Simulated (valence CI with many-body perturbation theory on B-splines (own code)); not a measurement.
**Es50+: M1 decay**

Computed by configuration interaction combined with many-body perturbation theory (CI+MBPT): three valence electrons over a frozen Dirac-Fock core [Kr] 4d10, a basis of 7 s, 7 p, 7 d, 7 f, 4 g, 2 h functions for each j, with the one-electron correlation potential Σ1 (screened to all orders), the two-electron term Σ2, the three-electron term Σ3, Breit, model QED; selected single and double excitations, second order for the rest, scaled by the run's own slope (own B-spline code, finite nucleus).

The last digits are not significant, and no measured levels were compared; by estimate large intervals hold to a few tenths of a per cent, small ones and those within an open d or f shell to about a per cent. The list stops below the first excitations out of the core.

Lines 51 to 100 of 120 in falling wavelength, among levels below 2208600 cm⁻¹, chosen from the decays that carry over 1 % of a level's rate. Wavelengths and rates use the calculated energies. S is in atomic units (e²a₀⁴ for E2 and M2, e²a₀⁶ for E3), for M1 in squared Bohr magnetons. Weak lines are less certain than strong ones. Lines between different terms over intervals too small for the method are left out, as are lines whose strength nearly cancels. Where a level lies close to another of its J and parity, the split of strength between their lines is uncertain. The highest levels of a list are the least certain.

Levels are named by their leading jj configuration (3d3/2^4 stands for four electrons in 3d with j = 3/2), which in mixed levels can hold well under half, so a name can repeat and another be missing. Letters in brackets count levels of one name in rising energy.

| λ vac (nm) | Upper | Lower | Type | A (s⁻¹) | S (a.u.) |
| --- | --- | --- | --- | --- | --- |
| 59.19 | (4f5/2 4f7/2^2) J=11/2 [b] | (4f5/2^2 4f7/2) J=11/2 [b] | M1 | 5.48e+04 | 5.05e+00 |
| 59.03 | (4f5/2 4f7/2^2) J=7/2 [a] | (4f5/2^2 4f7/2) J=5/2 [a] | M1 | 5.87e+04 | 3.58e+00 |
| 58.97 | (4f5/2^2 4f7/2) J=3/2 [b] | (4f5/2^3) J=5/2 | M1 | 2.75e+04 | 8.37e-01 |
| 58.68 | (4f5/2 4f7/2^2) J=1/2 | (4f5/2^2 4f7/2) J=3/2 [b] | M1 | 8.09e+04 | 1.21e+00 |
| 58.30 | (4f5/2 4f7/2^2) J=1/2 | (4f5/2^2 4f7/2) J=1/2 | M1 | 1.05e+04 | 1.54e-01 |
| 57.32 | (4f5/2 4f7/2^2) J=5/2 [a] | (4f5/2^2 4f7/2) J=7/2 [b] | M1 | 1.44e+04 | 6.02e-01 |
| 57.02 | (4f5/2 4f7/2^2) J=13/2 [b] | (4f5/2^2 4f7/2) J=11/2 [b] | M1 | 2.39e+04 | 2.30e+00 |
| 56.59 | (4f5/2 4f7/2^2) J=15/2 | (4f5/2^2 4f7/2) J=13/2 | M1 | 5.27e+04 | 5.67e+00 |
| 56.35 | (4f5/2 4f7/2^2) J=9/2 [b] | (4f5/2^2 4f7/2) J=7/2 [b] | M1 | 1.04e+05 | 6.93e+00 |
| 55.78 | (4f5/2 4f7/2^2) J=11/2 [a] | (4f5/2^2 4f7/2) J=13/2 | M1 | 7.94e+03 | 6.14e-01 |
| 55.71 | (4f5/2 4f7/2^2) J=7/2 [b] | (4f5/2^2 4f7/2) J=7/2 [a] | M1 | 2.24e+04 | 1.15e+00 |
| 54.66 | (4f5/2 4f7/2^2) J=7/2 [b] | (4f5/2^2 4f7/2) J=5/2 [a] | M1 | 4.98e+04 | 2.41e+00 |
| 53.96 | (4f5/2 4f7/2^2) J=3/2 [a] | (4f5/2^2 4f7/2) J=3/2 [a] | M1 | 1.32e+05 | 3.07e+00 |
| 53.50 | (4f7/2^3) J=9/2 | (4f5/2 4f7/2^2) J=7/2 [b] | M1 | 5.22e+04 | 2.96e+00 |
| 53.26 | (4f5/2 4f7/2^2) J=3/2 [a] | (4f5/2^2 4f7/2) J=5/2 [a] | M1 | 1.99e+04 | 4.46e-01 |
| 52.79 | (4f5/2 4f7/2^2) J=3/2 [b] | (4f5/2^2 4f7/2) J=3/2 [b] | M1 | 4.42e+04 | 9.63e-01 |
| 52.58 | (4f5/2 4f7/2^2) J=3/2 [b] | (4f5/2^2 4f7/2) J=5/2 [b] | M1 | 2.46e+04 | 5.31e-01 |
| 52.48 | (4f5/2 4f7/2^2) J=3/2 [b] | (4f5/2^2 4f7/2) J=1/2 | M1 | 8.79e+04 | 1.88e+00 |
| 52.25 | (4f5/2 4f7/2^2) J=9/2 [a] | (4f5/2^2 4f7/2) J=9/2 [a] | M1 | 1.17e+05 | 6.19e+00 |
| 51.96 | (4f5/2 4f7/2^2) J=13/2 [a] | (4f5/2^2 4f7/2) J=11/2 [a] | M1 | 1.93e+05 | 1.41e+01 |
| 51.88 | (4f7/2^3) J=9/2 | (4f5/2 4f7/2^2) J=11/2 [a] | M1 | 2.65e+04 | 1.37e+00 |
| 51.48 | (4f5/2 4f7/2^2) J=7/2 [a] | (4f5/2^2 4f7/2) J=9/2 [a] | M1 | 1.36e+03 | 5.51e-02 |
| 50.30 | (4f5/2^2 4f7/2) J=9/2 [a] | (4f5/2^3) J=9/2 | M1 | 8.14e+04 | 3.84e+00 |
| 49.89 | (4f7/2^3) J=9/2 | (4f5/2 4f7/2^2) J=7/2 [a] | M1 | 3.62e+04 | 1.67e+00 |
| 49.53 | (4f5/2 4f7/2^2) J=5/2 [b] | (4f5/2^2 4f7/2) J=3/2 [b] | M1 | 4.37e+04 | 1.18e+00 |
| 49.52 | (4f5/2 4f7/2^2) J=11/2 [a] | (4f5/2^2 4f7/2) J=9/2 [a] | M1 | 6.53e+04 | 3.53e+00 |
| 49.43 | (4f5/2 4f7/2^2) J=13/2 [b] | (4f5/2^2 4f7/2) J=15/2 | M1 | 8.90e+03 | 5.58e-01 |
| 49.34 | (4f5/2 4f7/2^2) J=5/2 [b] | (4f5/2^2 4f7/2) J=5/2 [b] | M1 | 9.28e+04 | 2.48e+00 |
| 49.18 | (4f7/2^3) J=9/2 | (4f5/2 4f7/2^2) J=9/2 [a] | M1 | 8.88e+04 | 3.92e+00 |
| 49.01 | (4f5/2 4f7/2^2) J=5/2 [a] | (4f5/2^2 4f7/2) J=7/2 [a] | M1 | 3.19e+04 | 8.36e-01 |
| 48.76 | (4f5/2 4f7/2^2) J=5/2 [a] | (4f5/2^2 4f7/2) J=3/2 [a] | M1 | 3.46e+04 | 8.92e-01 |
| 48.31 | (4f7/2^3) J=15/2 | (4f5/2 4f7/2^2) J=13/2 [a] | M1 | 1.55e+05 | 1.04e+01 |
| 48.29 | (4f5/2 4f7/2^2) J=9/2 [b] | (4f5/2^2 4f7/2) J=7/2 [a] | M1 | 9.79e+03 | 4.09e-01 |
| 48.19 | (4f5/2 4f7/2^2) J=5/2 [a] | (4f5/2^2 4f7/2) J=5/2 [a] | M1 | 1.28e+04 | 3.19e-01 |
| 48.13 | (4f5/2 4f7/2^2) J=7/2 [b] | (4f5/2^2 4f7/2) J=9/2 [a] | M1 | 1.42e+03 | 4.68e-02 |
| 47.58 | (4f5/2 4f7/2^2) J=17/2 | (4f5/2^2 4f7/2) J=15/2 | M1 | 5.30e+04 | 3.81e+00 |
| 47.43 | (4f5/2^2 4f7/2) J=1/2 | (4f5/2^3) J=3/2 | M1 | 6.23e+04 | 4.93e-01 |
| 47.35 | (4f5/2^2 4f7/2) J=5/2 [b] | (4f5/2^3) J=3/2 | M1 | 3.54e+04 | 8.37e-01 |
| 47.18 | (4f5/2^2 4f7/2) J=3/2 [b] | (4f5/2^3) J=3/2 | M1 | 1.29e+03 | 2.00e-02 |
| 45.95 | (4f5/2 4f7/2^2) J=9/2 [c] | (4f5/2^2 4f7/2) J=9/2 [b] | M1 | 2.27e+04 | 8.16e-01 |
| 45.00 | (4f5/2 4f7/2^2) J=1/2 | (4f5/2^2 4f7/2) J=3/2 [a] | M1 | 8.10e+03 | 5.47e-02 |
| 44.83 | (4f5/2 4f7/2^2) J=5/2 [b] | (4f5/2^2 4f7/2) J=7/2 [b] | M1 | 4.17e+04 | 8.36e-01 |
| 44.24 | (4f5/2 4f7/2^2) J=9/2 [a] | (4f5/2^2 4f7/2) J=11/2 [a] | M1 | 2.02e+04 | 6.47e-01 |
| 44.12 | (4f5/2 4f7/2^2) J=7/2 [c] | (4f5/2^2 4f7/2) J=5/2 [b] | M1 | 7.69e+04 | 1.96e+00 |
| 44.04 | (4f5/2 4f7/2^2) J=11/2 [b] | (4f5/2^2 4f7/2) J=13/2 | M1 | 8.53e+03 | 3.24e-01 |
| 44.03 | (4f5/2^2 4f7/2) J=7/2 [a] | (4f5/2^3) J=9/2 | M1 | 1.94e+04 | 4.91e-01 |
| 42.82 | (4f5/2 4f7/2^2) J=13/2 [b] | (4f5/2^2 4f7/2) J=13/2 | M1 | 2.44e+04 | 9.94e-01 |
| 42.26 | (4f5/2 4f7/2^2) J=11/2 [a] | (4f5/2^2 4f7/2) J=11/2 [a] | M1 | 2.36e+04 | 7.93e-01 |
| 41.81 | (4f5/2 4f7/2^2) J=7/2 [d] | (4f5/2^2 4f7/2) J=9/2 [b] | M1 | 5.44e+04 | 1.18e+00 |
| 41.66 | (4f5/2 4f7/2^2) J=9/2 [c] | (4f5/2^2 4f7/2) J=11/2 [b] | M1 | 3.26e+04 | 8.73e-01 |

Timing: the calculation behind this took 42 s of wall time on one thread of Intel Xeon at 2.3 GHz. The host was shared with other jobs.
